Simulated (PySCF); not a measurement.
# Two-dimensional NMR puzzle

Compound of formula C$_{7}$H$_{6}$F$_{6}$. Correlations simulated from computed shifts and couplings:

HSQC (one-bond C–H):
```csv
δH,δC,"1J(C,H) (Hz)"
6.81,112.8,193
6.64,131.5,163
6.34,128.3,179
2.19,16.0,137
```

COSY cross peaks (|J| ≥ 2 Hz):
```csv
δH,δH,abs. J (Hz),bonds
6.64,6.34,17.6,3
```

HMBC (two and three bonds, |J| ≥ 2.5 Hz):
```csv
δH,δC [abs. J in Hz]
6.81,"131.5 [4.8], 118.4 [5.7]"
6.64,"173.3 [4.4], 128.3 [4.6], 128.1 [8.1], 118.4 [2.8], 112.8 [6.0]"
6.34,"128.1 [3.8], 118.4 [6.3]"
2.19,"173.3 [7.0], 118.4 [4.0]"
```

Carbons without hydrogens: δ 173.3, 128.1, 118.4.

[PySCF 2.14: J couplings at B3LYP/pcJ-1 (spin–dipole term only in couplings to heteroatoms); geometry from PBE0-D3(BJ)/def2-SVP; σ from GIAO-PBE0/pcSseg-1; no solvent; no relativistic terms; one averaged value for each set of equivalent atoms; one computed conformer]

Shifts are taken against calculated references (same method and geometry level): 1H, 13C against TMS.

Exchangeable hydrogens are left out of these lists, and C,H couplings along chains are those of one rotamer, so weak HMBC peaks may be missing or extra.

Problem. Assemble the structure.

Solution. `C/C(F)=C(\C=C\C(F)(F)F)C(F)F`.

Atoms are numbered as in `[CH3:1]/[C:2]([F:3])=[C:4](\[CH:5]=[CH:6]\[C:7]([F:8])([F:9])[F:10])[CH:11]([F:12])[F:13]`; H(Xn) means a hydrogen on atom n.

- δC 173.3 is C2, a fully substituted alkene carbon.
- δC 131.5 is C5, an alkene CH (δH 6.64).
- δC 128.3 is C6, an alkene CH (δH 6.34).
- δC 128.1 is C7, a CF3 carbon.
- δC 118.4 is C4, a fully substituted alkene carbon.
- δC 112.8 is C11, an allylic sp3 CH bonded to 2 F (δH 6.81).
- δC 16.0 is C1, an allylic methyl carbon (δH 2.19).
- HMBC from δH 6.81 reaches the proton-free carbon C4.
- HMBC from δH 6.64 reaches the proton-free carbons C2, C7, C4.
- HMBC from δH 6.34 reaches the proton-free carbons C7, C4.
- HMBC from δH 2.19 reaches the proton-free carbons C2, C4.
- COSY links 6.64–6.34.

The shifts were computed for this structure.

Common functionals overestimate the size of one-bond C–F couplings by tens of Hz; these are unscaled. Unscaled 3J(H,H) at this level run about 10 % above measured values. Shifts are as computed. Against solution values, carbons near 30 ppm lie about +2 ppm off and those near 130 ppm about +5 ppm. Of 1313 compounds with measured shifts, 239 miss one by over three times the rms of a fit or turn the order of signals round; such compounds aren't used in these exercises.

Wall times with 19 atoms in the input: PBE0/pcSseg-1 NMR shielding, 30 s; B3LYP/pcJ-1 indirect spin-spin coupling, 2.3 min. They ran on 2 threads of AMD EPYC 7B13. The times give a sense of scale, and aren't a controlled comparison. The hosts were shared, so the times are rough.
